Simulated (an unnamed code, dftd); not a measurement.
Species: C₂H₈N₂, charge 0, singlet. Ethylenediamine (SMILES NCCN), in a conformer with an anti N–C–C–N backbone.
B3LYP-D3(BJ)/def2-TZVP minimum from the unnamed code:
```
C
H 1 1.0913
H 1 1.1021 2 106.72
N 1 1.4625 2 108.58 3 122.90
H 4 1.0123 1 110.90 2 -54.22
H 4 1.0137 5 107.05 1 120.96
C 1 1.5216 2 108.57 3 -117.10
H 7 1.0913 1 108.57 2 -57.72
H 7 1.1021 8 106.72 1 117.10
N 7 1.4625 8 108.58 9 122.90
H 10 1.0123 7 110.90 8 -54.22
H 10 1.0137 11 107.05 7 120.96
```

Wanted: enthalpy of formation at 298 K (by atomisation, with harmonic B3LYP-D3(BJ) thermal terms and the atoms' measured values of the G2/97 table; no spin-orbit terms), in kJ/mol. Open shells are spin-unrestricted; no spin-orbit coupling. Correlated methods leave the cores frozen. Rows without X2C or -DK are non-relativistic. CBS(X,Y): correlation extrapolated as X^-3, Hartree-Fock from the larger set. A bracket is a step between two methods taken in the basis named. Functionals run without relativity, which enters their misses. '+ core + X2C': CCSD(T) terms for core correlation (cc-pwCVTZ) and scalar relativity (cc-pVTZ-DK). Where a partner has so few electrons that a lower coupled-cluster level is exact, that level stands in.

Measured: -4.3 kcal/mol, -18.0 kJ/mol (CRC Handbook, as tabulated in the package chemicals); atomic spin-orbit terms, which the calculations lack, would raise the computed values. The measured value is for the gas, a mixture of conformers in which gauche forms with an internal hydrogen bond prevail. All rows are for the anti conformer alone, without conformer averaging; this enters every error below, so the last row's close agreement is partly fortuitous.

| level | program | enthalpy of formation at 298 K (kJ/mol) | error against that value |
|---|---|---|---|
| r2SCAN-D3(BJ)/def2-TZVPD | unnamed code + dftd3 | 13.9 | 31.9 |
| CCSD/cc-pVTZ | unnamed code | 175.5 | 193.5 |
| CCSD(T)/cc-pVQZ | unnamed code | 42.3 | 60.3 |
| CCSD(T)/CBS(cc-pVTZ,cc-pVQZ) | unnamed code | -4.5 | 13.5 |
| CCSDT(Q)/cc-pVDZ | unnamed code | 362.6 | 380.6 |
| CCSD(T)/CBS(cc-pVTZ,cc-pVQZ) + [CCSDT(Q) - CCSD(T)]/cc-pVDZ + core + X2C | unnamed code | -18.4 | -0.4 |
